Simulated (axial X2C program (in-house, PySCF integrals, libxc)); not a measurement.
**Which molecule has these constants?**

All values come from calculations with an in-house all-electron X2C program for linear molecules (integrals from PySCF), spin-free (one-electron X2C) or two-component (2c: spin–orbit coupling with atomic mean-field Coulomb and Gaunt terms, which also bring small scalar terms), in Dyall basis sets with cores contracted in-house; open shells are unrestricted.

A two-component CCSD(T) calculation in a Dyall 3-zeta basis gave Re = 2.586 Å, ωe = 349.9 cm⁻¹, De = 1.27 eV, Ω = 1/2.

Task: Which molecule is it?
A. LiBr⁻
B. LiF⁻
C. LiAt⁻
D. LiI⁻

Result: D. The others have LiF⁻ 1.631 Å and 770.4 cm⁻¹ (Ω = 1/2); LiBr⁻ 2.319 Å and 419.7 cm⁻¹ (Ω = 1/2); LiAt⁻ 2.702 Å and 314.5 cm⁻¹ (Ω = 1/2).

Frozen shells (counts by l): LiI⁻ I 4s3p2d, Li 1s, 9 electrons correlated; LiF⁻ F 1s, Li 1s, 9 electrons correlated; LiBr⁻ Br 3s2p1d, Li 1s, 9 electrons correlated; LiAt⁻ At 5s4p3d1f, Li 1s, 9 electrons correlated. Coupled cluster in natural virtuals with an MP2 remainder. Where the outer core of a metal is frozen, bonds come out longer and ionisation energies lower.

Each entry is the lowest single determinant of a limited PBE0 search at one distance. De goes to single-determinant-based atoms at the same level (for ions the charge split of lowest energy) and is withheld (n/a) where an atom does not fit its ground term or J level. Main or longest-lived isotopes.

Timing: 4 timed runs behind this (inputs of 2 atoms) took 16 to 41 s of wall time each, on one thread of Arm Neoverse V1 or Intel Xeon 6975P-C (Granite Rapids), where recorded. Some hosts were shared with other jobs.
